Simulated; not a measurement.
All-electron atom: In V in [Ar] 3d10 4s2 4p4 4d9 4f2 (not the ground configuration). Calculated with a radial shooting solver on a logarithmic mesh with Libxc functionals: Dirac Kohn-Sham, LDA (Slater exchange, Perdew-Wang correlation), spin-unpolarised, spherical densities, finite nucleus; open shells fill j = l - 1/2 first; Fermi nuclear charge, rms radius 4.6156 fm.

X-ray form factor f0, the Fourier transform of the density (f0(0) = 45):

sin(theta)/lambda (1/angstrom)  f0 (electrons)
0.05                                    44.448
0.1                                     42.954
0.15                                    40.871
0.2                                     38.506
0.25                                    36.052
0.3                                     33.620
0.4                                     29.137
0.5                                     25.455
0.6                                     22.625
0.8                                     18.771
1                                       16.023
1.25                                    13.047
1.5                                     10.485
2                                        7.126

Cost: the calculation behind this needed 0.17 s of wall time on one thread (processor not recorded).
